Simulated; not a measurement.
Gas-phase electronic energies from the program, PBE0-D4/def2-TZVP geometries. CCSD(T)/CBS adds triple-zeta CCSD(T) − MP2 to the extrapolated MP2 energy (def2 sets, frozen cores). Functionals use def2-TZVPP. B3LYP here is the variant with VWN-RPA as its local correlation; programs differ in this. Each species was taken in one conformer, which may not be the lowest.

`C[Si](N)(F)BO` → `CBO[SiH](N)F`  (isomerisation)

CCSD(T)/CBS gives -1.49 eV.

Q: Another level gave -1.26 eV. Which?
A. MP2/def2-TZVPP
B. B3LYP-D4/def2-TZVPP
C. PBE-D4/def2-TZVPP
D. HF/def2-TZVPP

A: C. PBE-D4 -1.26, B3LYP-D4 -1.48, MP2/def2-TZVPP -1.54, HF/def2-TZVPP -1.78 eV.

Largest T1 diagnostic among the species: 0.013.

From PBE to PBE0 (25 % exact exchange), in def2-TZVPP and without D4, ΔE moves by −0.10 eV. The D4 term adds +0.03 eV with B3LYP and +0.02 eV with PBE0; it sums over pairs of atoms, weighted by their polarisabilities, and B3LYP, whose exchange is more repulsive, gets the larger term.

CCSD(T)/CBS has its own doubt, a few kJ/mol and more with outer-core shells, so smaller differences from it don't rank the levels.

Wall-clock times of runs on species here (13 atoms): PBE0-D4/def2-TZVPP single point (2 runs), 1.6 to 2.2 s each; PBE0-D4/def2-TZVP relaxation (2 runs), 15 to 32 s each. They ran on one NVIDIA H100 GPU, with 2 threads of AMD EPYC 7R13. The hosts and some GPUs were shared, and the program was a development build.
